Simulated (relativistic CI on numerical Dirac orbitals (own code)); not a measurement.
**Rg⁴⁴⁺: q coefficients and field-shift factors**

These numbers are calculated, not measured: Dirac-Coulomb-Breit CI, KLI orbitals optimised for each configuration, derivatives by finite differences, unscaled Slater integrals, QED left out (own radial code, finite nucleus).

Configurations in the expansion (outside the closed core [Kr] 4d10 4f14): 5s²5p⁵, 5s²5p⁴5d, 5s5p⁶, 5s²5p³5d², 5s²5p⁴5f, 5s5p⁵5d, 5s²5p³5f², 5s5p⁵5f. Levels of other configurations are missing.

With x = (α/α₀)² − 1 an excitation energy changes as ω = ω₀ + qx; K = 2q/ω₀ is the relative enhancement. Terms are leading LS components, so labels can repeat. The field-shift factor is F = δν/δ⟨r²⟩ for the transition from the lowest level.

Lowest level 5s²5p⁵ ²P°3/2.

```csv
Level,ω₀ (cm⁻¹),q (cm⁻¹),K,F (GHz/fm²)
5s²5p⁴5d ⁴D3/2,1318708,74800,0.113,288
5s²5p⁴5d ⁴D5/2,1342610,83380,0.124,288
5s²5p⁴5d ⁴P1/2,1346665,84050,0.125,244
5s²5p⁴5d ²F7/2,1354062,76030,0.112,282
5s²5p⁴5d ²D3/2,1417467,81350,0.115,292
5s²5p⁴5d ²F7/2,1651475,413400,0.501,394
5s²5p⁴5d ⁴F9/2,1657146,412600,0.498,391
5s²5p⁴5d ²P1/2,1696105,432600,0.51,217
5s²5p⁴5d ²D5/2,1754433,414100,0.472,412
5s²5p⁴5d ²P3/2,1804072,422900,0.469,388
5s²5p⁴5d ²D5/2,1832529,427000,0.466,363
5s²5p⁵ ²P°1/2,1983382,3.441e+06,3.47,-6410
5s²5p³5d² ⁴F°3/2,2652613,174600,0.132,511
5s²5p³5d² ⁴F°5/2,2679691,183900,0.137,483
5s²5p³5d² ⁴D°1/2,2680425,186400,0.139,435
5s²5p³5d² ²G°7/2,2684024,176900,0.132,529
5s²5p³5d² ²P°3/2,2741729,187500,0.137,506
5s5p⁶ ²S1/2,2970197,3.638e+06,2.45,-27200
5s²5p³5d² ⁴G°9/2,2980369,508900,0.341,635
5s²5p³5d² ²F°7/2,2991218,512800,0.343,608
5s²5p³5d² ⁴D°5/2,3016892,514200,0.341,623
5s²5p³5d² ⁴P°1/2,3030487,529900,0.35,509
5s²5p³5d² ²H°11/2,3032192,514000,0.339,653
```

At this charge energies of transitions that change n are usually good to better than 1 %, and those within a shell (Δn = 0) to a few per cent.
